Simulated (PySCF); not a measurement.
## CH10Ga2N2O

CH10Ga2N2O is a small molecule, neutral, singlet. The structure, one conformer, was relaxed in the gas phase by PBE0-D3(BJ)/def2-SVP. No frequency run checks that it is a minimum.

SMILES: C[O][GaH-]1[NH2+][GaH2-][NH2+]1

| atom | x (Å) | y (Å) | z (Å) |
| --- | --- | --- | --- |
| N1 | -0.699 | 1.577 | 0.295 |
| Ga2 | -0.115 | 1.200 | 2.193 |
| N3 | 1.050 | -0.240 | 1.380 |
| Ga4 | 0.553 | 0.234 | -0.498 |
| O5 | -0.541 | -1.115 | -0.999 |
| C6 | -0.504 | -1.803 | -2.205 |
| H7 | -0.586 | 2.542 | -0.013 |
| H8 | -1.663 | 1.311 | 0.094 |
| H9 | 0.813 | 2.375 | 2.671 |
| H10 | -1.288 | 0.560 | 3.014 |
| H11 | 0.745 | -1.191 | 1.589 |
| H12 | 2.040 | -0.186 | 1.618 |
| H13 | 1.689 | 0.774 | -1.429 |
| H14 | -1.469 | -1.722 | -2.741 |
| H15 | -0.318 | -2.884 | -2.046 |
| H16 | 0.280 | -1.444 | -2.902 |

Shieldings: GIAO PBE0/pcSseg-1. Shifts are against computed references at the same level: C TMS (σ 184.4 ppm), H TMS (σ 31.27 ppm). Core levels by delta-SCF with SCAN, pcX-2 on the ionised atom and pcseg-1 elsewhere, spin-free X2C; from the vacuum level, for chosen atoms.

(1) Give the NMR and core-level values of the distinct atoms.

(2) By CAM-B3LYP/def2-SVPD (TDDFT singlets, Tamm-Dancoff triplets, ionisation by delta-SCF), where does absorption start, and what does vertical ionisation take?

Answers

(1) 
| atoms | bonded to | σ (ppm) | δ (ppm) | core level (eV) |
| --- | --- | --- | --- | --- |
| N1 N3 | 2 Ga + 2 H | 231.4 | - | 1s 404.98 |
| Ga2 | 2 N + 2 H | 1493.9 | - | - |
| Ga4 | 2 N + 1 O + 1 H | 1484.6 | - | - |
| O5 | 1 C + 1 Ga | 309.4 | - | 1s 536.54 |
| C6 | 1 O + 3 H | 127.6 | 56.8 | 1s 291.65 |
| H7 H12 | 1 N | 30.45 | 0.82 | - |
| H8 H11 | 1 N | 30.29 | 0.97 | - |
| H9 | 1 Ga | 26.79 | 4.48 | - |
| H10 | 1 Ga | 26.75 | 4.51 | - |
| H13 | 1 Ga | 26.65 | 4.61 | - |
| H14 H15 H16 | 1 C | 27.40 | 3.87 | - |

Values are those of this one static structure, with the three H of a rotating XH3 group averaged; atoms that internal rotation interchanges would show their mean in an NMR spectrum.

(2) The lowest singlet lies at 6.51 eV (f 0.002), the strongest of the first 6 at 6.82 eV (f 0.070), the lowest triplet at 6.30 eV; vertical ionisation takes 9.38 eV.

Shieldings and excitations lack spin-orbit coupling, which matters at and next to atoms heavier than Zn.

The 3 runs behind this took 6.3 min in all, one thread each of Intel Xeon 6975P-C on a shared host, launched as `OMP_NUM_THREADS=1 python cluster_run.py task.json out`.
